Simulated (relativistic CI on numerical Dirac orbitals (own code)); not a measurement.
Level scheme of Th LXXXVI

Computed by Dirac-Coulomb-Breit CI, KLI orbitals optimised for each configuration, model QED, unscaled Slater integrals (own radial code, finite nucleus).

Configuration list (outside the closed core 1s2): 2s2 2p, 2s 2p2, 2p3, 2s2 3s, 2p2 3s, 2s2 3p, 2p2 3p, 2s2 3d, 2p2 3d, 2s 2p 3s, 2s 2p 3p, 2s 2p 3d, 2s2 4s, 2s2 4p, 2s2 4d, 2s2 4f. Levels of other configurations are missing.

| No. | Configuration | Term | J | E (Ry) | % | Next component (%) | Landé g | Lifetime (s) |
| --- | --- | --- | --- | --- | --- | --- | --- | --- |
| 41 | 2p2 3p | 2P° | 3/2 | 1395.75 | 33 | 17 4D° | 1.300 | 9.34e-16 |
| 42 | 2p2 3d | 2D | 3/2 | 1399.30 | 43 | 31 4F | 0.774 | 1.45e-15 |
| 43 | 2p2 3d | 2D | 5/2 | 1419.94 | 37 | 17 4D | 1.178 | 2.79e-16 |
| 44 | 2s 2p 3s | 4P° | 5/2 | 1544.45 | 100 |  | 1.544 | 1.82e-15 |
| 45 | 2s 2p 3s | 2P° | 3/2 | 1547.28 | 75 | 25 4P° | 1.367 | 1.04e-15 |
| 46 | 2s 2p 3s | 2P° | 1/2 | 1554.06 | 89 | 10 4P° | 0.820 | 9.06e-16 |
| 47 | 2s 2p 3p | 2D | 5/2 | 1554.49 | 44 | 38 4D | 1.280 | 8.32e-16 |
| 48 | 2s 2p 3p | 4P | 3/2 | 1554.55 | 45 | 27 4S | 1.599 | 2.13e-15 |
| 49 | 2s 2p 3s | 2P° | 3/2 | 1554.90 | 82 | 17 4P° | 1.360 | 1.74e-15 |
| 50 | 2s 2p 3p | 2P | 1/2 | 1563.14 | 46 | 29 2S | 1.260 | 7.76e-16 |
| 51 | 2s 2p 3p | 2D | 3/2 | 1563.23 | 61 | 20 2P | 0.952 | 1.18e-15 |
| 52 | 2p2 3s | 4P | 3/2 | 1574.44 | 88 | 10 2P | 1.632 | 2.08e-15 |
| 53 | 2p2 3s | 2P | 1/2 | 1575.49 | 66 | 33 4P | 1.276 | 1.02e-15 |
| 54 | 2p2 3s | 2D | 5/2 | 1575.73 | 66 | 34 4P | 1.281 | 1.88e-15 |
| 55 | 2p2 3s | 2D | 3/2 | 1576.56 | 64 | 35 2P | 0.925 | 1.08e-15 |
| 56 | 2p2 3p | 4P° | 1/2 | 1580.97 | 49 | 28 4D° | 1.718 | 5.03e-16 |
| 57 | 2p2 3p | 4D° | 3/2 | 1581.38 | 54 | 23 2D° | 1.103 | 5.02e-16 |
| 58 | 2p2 3p | 2F° | 5/2 | 1582.23 | 51 | 30 2D° | 1.015 | 5.02e-16 |
| 59 | 2p2 3p | 2P° | 3/2 | 1587.56 | 43 | 25 2D° | 1.278 | 5.21e-16 |
| 60 | 2s 2p 3p | 4D | 7/2 | 1632.14 | 100 |  | 1.383 | 4.45e-14 |
| 61 | 2s 2p 3p | 2P | 3/2 | 1633.26 | 55 | 32 4S | 1.455 | 1.24e-15 |
| 62 | 2s 2p 3p | 4P | 5/2 | 1635.10 | 53 | 43 2D | 1.372 | 1.37e-15 |
| 63 | 2s 2p 3p | 2S | 1/2 | 1635.61 | 47 | 41 2P | 1.314 | 7.51e-16 |
| 64 | 2s 2p 3d | 4D° | 5/2 | 1638.70 | 43 | 23 2D° | 1.196 | 2.45e-16 |
| 65 | 2s 2p 3d | 4D° | 3/2 | 1639.32 | 43 | 39 4P° | 1.289 | 2.25e-16 |
| 66 | 2s 2p 3d | 2F° | 7/2 | 1639.46 | 46 | 43 4F° | 1.168 | 2.58e-16 |
| 67 | 2s 2p 3d | 4P° | 1/2 | 1639.96 | 81 | 16 4D° | 2.092 | 2.50e-16 |
| 68 | 2s 2p 3p | 2D | 5/2 | 1641.73 | 71 | 17 4D | 1.245 | 1.47e-15 |
| 69 | 2s 2p 3p | 2P | 3/2 | 1643.61 | 57 | 29 2D | 1.213 | 1.62e-15 |
| 70 | 2s 2p 3p | 2S | 1/2 | 1644.03 | 59 | 24 2P | 1.707 | 7.88e-15 |
| 71 | 2s 2p 3d | 2D° | 3/2 | 1647.62 | 62 | 13 4F° | 0.887 | 2.30e-16 |
| 72 | 2s 2p 3d | 2F° | 5/2 | 1647.92 | 68 | 16 4F° | 0.911 | 2.51e-16 |
| 73 | 2s 2p 3d | 2P° | 1/2 | 1648.92 | 72 | 23 4D° | 0.595 | 2.19e-16 |
| 74 | 2s 2p 3d | 4F° | 9/2 | 1656.67 | 100 |  | 1.294 | 9.34e-13 |
| 75 | 2s 2p 3d | 2D° | 5/2 | 1658.94 | 40 | 32 4P° | 1.290 | 3.16e-16 |
| 76 | 2s 2p 3d | 4D° | 7/2 | 1659.37 | 49 | 37 2F° | 1.259 | 2.20e-16 |
| 77 | 2s 2p 3d | 2D° | 3/2 | 1659.97 | 32 | 31 2P° | 1.149 | 3.73e-16 |
| 78 | 2s 2p 3d | 2P° | 1/2 | 1661.04 | 27 | 26 2p2 3p 2P° | 1.289 | 5.47e-16 |
| 79 | 2p2 3p | 4D° | 5/2 | 1661.20 | 49 | 35 4P° | 1.393 | 9.75e-16 |
| 80 | 2p2 3p | 2F° | 7/2 | 1662.26 | 60 | 31 4D° | 1.204 | 7.02e-16 |
| 81 | 2p2 3p | 2D° | 3/2 | 1662.45 | 42 | 25 2P° | 1.097 | 6.67e-16 |
| 82 | 2s 2p 3d | 2P° | 1/2 | 1662.66 | 55 | 13 2p2 3p 2P° | 1.054 | 3.31e-16 |
| 83 | 2p2 3p | 4S° | 3/2 | 1664.55 | 35 | 28 2D° | 1.417 | 9.63e-16 |
| 84 | 2p2 3p | 2D° | 5/2 | 1665.15 | 63 | 14 2F° | 1.160 | 8.94e-16 |
| 85 | 2p2 3d | 4F | 5/2 | 1666.57 | 51 | 40 2F | 0.936 | 1.81e-15 |
| 86 | 2p2 3d | 4F | 3/2 | 1666.60 | 43 | 26 2P | 0.911 | 7.04e-16 |
| 87 | 2s 2p 3d | 2F° | 7/2 | 1666.87 | 71 | 14 4F° | 1.160 | 9.35e-16 |
| 88 | 2p2 3d | 4D | 1/2 | 1667.37 | 78 | 16 2P | 0.271 | 1.16e-15 |
| 89 | 2p2 3d | 2G | 7/2 | 1667.79 | 57 | 25 2F | 0.973 | 4.02e-15 |
| 90 | 2p2 3p | 2P° | 1/2 | 1667.82 | 86 | 8 4D° | 0.588 | 9.83e-16 |
| 91 | 2s 2p 3d | 2D° | 5/2 | 1668.43 | 59 | 22 2F° | 1.133 | 1.93e-16 |
| 92 | 2s 2p 3d | 2P° | 3/2 | 1668.56 | 69 | 15 2D° | 1.246 | 2.74e-16 |
| 93 | 2p2 3d | 2D | 5/2 | 1669.23 | 38 | 32 2F | 1.097 | 1.98e-16 |
| 94 | 2p2 3d | 2D | 3/2 | 1669.66 | 48 | 24 2P | 1.080 | 1.98e-16 |
| 95 | 2p2 3d | 2P | 1/2 | 1670.71 | 40 | 30 4P | 1.514 | 1.90e-16 |
| 96 | 2s2 4s | 2S | 1/2 | 1685.29 | 100 |  | 1.983 | 1.85e-15 |
| 97 | 2p2 3d | 4D | 7/2 | 1685.74 | 47 | 39 4F | 1.283 | 5.55e-15 |
| 98 | 2p2 3d | 2G | 9/2 | 1686.99 | 66 | 34 4F | 1.147 | 9.36e-15 |
| 99 | 2p2 3d | 2P | 3/2 | 1687.40 | 43 | 23 4P | 1.300 | 3.63e-16 |
| 100 | 2p2 3d | 2F | 5/2 | 1687.52 | 44 | 18 4D | 1.101 | 3.08e-16 |
| 101 | 2s2 4p | 2P° | 1/2 | 1688.92 | 100 |  | 0.647 | 3.52e-15 |
| 102 | 2p2 3d | 2D | 5/2 | 1688.95 | 52 | 33 4P | 1.257 | 1.84e-16 |
| 103 | 2p2 3d | 2F | 7/2 | 1689.51 | 72 | 13 4F | 1.114 | 1.72e-16 |
| 104 | 2p2 3d | 2D | 3/2 | 1690.51 | 58 | 28 2P | 0.944 | 2.50e-16 |
| 105 | 2p2 3d | 2P | 1/2 | 1690.95 | 55 | 39 2S | 1.252 | 2.43e-16 |
| 106 | 2s2 4p | 2P° | 3/2 | 1721.91 | 100 |  | 1.320 | 7.33e-15 |
| 107 | 2s2 4d | 2D | 3/2 | 1723.90 | 100 |  | 0.786 | 5.29e-16 |
| 108 | 2s2 4d | 2D | 5/2 | 1732.34 | 100 |  | 1.187 | 6.27e-16 |
| 109 | 2s2 4f | 2F° | 5/2 | 1733.43 | 100 |  | 0.844 | 1.18e-15 |
| 110 | 2s2 4f | 2F° | 7/2 | 1737.36 | 100 |  | 1.131 | 1.25e-15 |

Energies count from the lowest computed level; ° marks odd parity; lifetimes are radiative, by E1, M1, E2, M2 decay to levels of this space only.

The mean weight of the leading LS term, summed over parents, in these 70 levels is 62 %, and that of the leading jj configuration (from the same eigenvectors) 98 %, so jj coupling describes them better and the LS labels are nominal.

At this charge energies of transitions that change n are usually good to better than 1 %, and those within a shell (Δn = 0) to a few per cent.

LS names give the leading component of a level, which can be under half, so a name can repeat, a term be missing and a line seem to break the LS rules.

The run behind this took 0.64 s (wall time) on one thread (processor not recorded).
